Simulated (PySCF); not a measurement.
Predicted microwave data (PBE0/pcSseg-1 in PySCF (dipole) on a GFN2-xTB geometry, gas phase) for one isomer of C4H12F2OSi2:

```
Rotational constants : A = 1836, B = 625.3, C = 555.3 MHz
Dipole components    : |μa| = 1.19 D, |μb| = 0.73 D, |μc| = 1.64 D
Inertial defect      : -173.44 u·Å²
κ                    : -0.89
```

Question: Which candidate fits, each taken in the one conformer that was computed?
A. `[CH3:1][SiH2:2][C@@:3]([CH3:4])([SiH3:5])[O:6][CH:7]([F:8])[F:9]` with C1–Si2–C3–C4 57°, Si2–C3–O6–C7 172°, C3–O6–C7–F8 148°
B. `[CH3:1][O:2][C:3]([F:4])([F:5])[SiH2:6][CH2:7][SiH2:8][CH3:9]` with C1–O2–C3–F4 57°, O2–C3–Si6–C7 -49°, C3–Si6–C7–Si8 -57°, Si6–C7–Si8–C9 -170°
C. `[CH3:1][C@@H:2]([O:3][SiH2:4][CH2:5][SiH3:6])[CH:7]([F:8])[F:9]` with C1–C2–O3–Si4 -161°, C2–O3–Si4–C5 168°, O3–Si4–C5–Si6 -175°, C1–C2–C7–F8 51°
D. `[CH3:1][Si:2]([CH2:3][F:4])([CH2:5][F:6])[O:7][CH2:8][SiH3:9]` with C1–Si2–C3–F4 -64°, C1–Si2–C5–F6 -64°, C1–Si2–O7–C8 62°, Si2–O7–C8–Si9 155°
E. `[OH:1][CH2:2][CH2:3][C@H:4]([SiH3:5])[SiH2:6][CH:7]([F:8])[F:9]` with H–O1–C2–C3 170°, O1–C2–C3–C4 -64°, C2–C3–C4–Si5 173°, C3–C4–Si6–C7 168°, C4–Si6–C7–F8 169°

Answer: B. It is COC(F)(F)[SiH2]C[SiH2]C, an asymmetric top, point group C1. The candidates at the same level (rigid rotor, commonest isotopes):

```csv
SMILES,A (MHz),B (MHz),C (MHz),μa (D),μb (D),μc (D),Δ (u·Å²),point group,rotor
C[SiH2][C@@](C)([SiH3])OC(F)F,1266,857.3,655.8,2.18,1.26,1.48,-218.04,C1,asymmetric top
C[C@@H](O[SiH2]C[SiH3])C(F)F,2861,429.2,386.1,0.40,1.60,0.38,-45.44,C1,near-prolate asymmetric top
COC(F)(F)[SiH2]C[SiH2]C,1836,625.3,555.3,1.19,0.73,1.64,-173.44,C1,asymmetric top
OCC[C@H]([SiH3])[SiH2]C(F)F,1401,796.0,541.1,4.91,0.85,1.95,-61.46,C1,asymmetric top
C[Si](CF)(CF)OC[SiH3],1393,618.5,530.9,1.01,0.46,0.77,-227.84,C1,asymmetric top
```

`OCC[C@H]([SiH3])[SiH2]C(F)F` has B 27 % too high; `C[C@@H](O[SiH2]C[SiH3])C(F)F` has A 56 % too high; `C[Si](CF)(CF)OC[SiH3]` has A 24 % too low; `C[SiH2][C@@](C)([SiH3])OC(F)F` has B 37 % too high. No structure here is proved a minimum.

Timing: 5 timed runs behind this (PBE0/pcSseg-1 NMR shielding; inputs of 21 atoms) took 62 to 84 s of wall time each (median 65 s), on one thread of Arm Neoverse N1 or Arm Neoverse V2. The hosts were shared with other jobs, which can slow a run.
